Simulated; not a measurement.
Reactions of `[CH3][GeH2][TeH]`.

Isolated molecules relaxed with PBE0-D4/def2-TZVP; ΔE leaves out vibrations. CCSD(T)/CBS is the MP2 limit (def2-TZVPP, def2-QZVPP) plus CCSD(T) − MP2 in def2-TZVPP, frozen cores. This one scheme is used for every species. DFT in def2-TZVPP. B3LYP here is the variant with VWN-RPA as its local correlation; programs differ in this. Elements past krypton have def2 core potentials. For As, Br, Ge, Te outer-core shells are correlated without core-valence functions, which leaves a few kJ/mol of doubt a bond. Scalar relativity is left out up to krypton. One conformer a species, not always the lowest. Close contacts that the SMILES don't draw, and that count in the energies: Te···Al 2.86 Å in `[CH3][AlH][CH2][TeH]`.

| reaction | CCSD(T)/CBS(def2) (eV) |
| --- | --- |
| `[CH3][GeH2][TeH]` + CH₃OH → `C[O][GeH2][CH3]` + H₂Te | ? |
| `[CH3][GeH2][TeH]` + `O[AsH]O` → `[CH3][GeH]([OH])[TeH]` + `O[AsH2]` | ? |
| `[CH3][GeH2][TeH]` + `[OH][Al]([F])[Br]` → `[OH][Al]([F])[TeH]` + `[CH3][GeH2][Br]` | ? |
| `[CH3][GeH2][TeH]` + H₂S → `[CH3][GeH2][SH]` + H₂Te | 0.25 |
| `[CH3][GeH2][TeH]` + `[CH3][AlH][CH2][GeH3]` → `[CH3][AlH][CH2][TeH]` + `[CH3][GeH2][GeH3]` | 0.43 |
| `[CH3][GeH2][TeH]` + `C[SiH2]O` → `C[SiH2][O][GeH2][CH3]` + H₂Te | 0.27 |
| `[CH3][GeH2][TeH]` + `N[SiH](O)Cl` → `CO[SiH](N)Cl` + `[GeH3][TeH]` | 0.99 |
| `[CH3][GeH2][TeH]` + `CC[SiH3]` → `[SiH3][TeH]` + `C[CH2][GeH2][CH3]` | 0.20 |
| `[CH3][GeH2][TeH]` + `C=CC(=O)O` → methyl acrylate + `[GeH3][TeH]` | 0.81 |
| `[CH3][GeH2][TeH]` + `CCC#CF` → `[CH3][GeH2][C]#CF` + `CC[TeH]` | 0.56 |

(1) Fill in the missing values. (Estimate.)

Largest T1 diagnostic: 0.015, for `C=CC(=O)O`.

Results:

(1) Computed: `[CH3][GeH2][TeH]` + CH₃OH → `C[O][GeH2][CH3]` + H₂Te: +0.43 eV; `[CH3][GeH2][TeH]` + `O[AsH]O` → `[CH3][GeH]([OH])[TeH]` + `O[AsH2]`: -0.25 eV; `[CH3][GeH2][TeH]` + `[OH][Al]([F])[Br]` → `[OH][Al]([F])[TeH]` + `[CH3][GeH2][Br]`: +0.26 eV.

Wall times of runs on species here (3 to 15 atoms): PBE0-D4/def2-TZVPP single point (28 runs), 0.25 to 6 s each on 2 to 4 threads, plus one NVIDIA H100 GPU for one of the runs; PBE0-D4/def2-TZVP vibrational analysis (24 runs), 1.5 s to 3.1 min each on 2 to 4 threads. They ran on various AMD EPYC, Arm Neoverse and Intel Xeon processors (where recorded). Some hosts and some GPUs were shared with other jobs. The program was a development build.
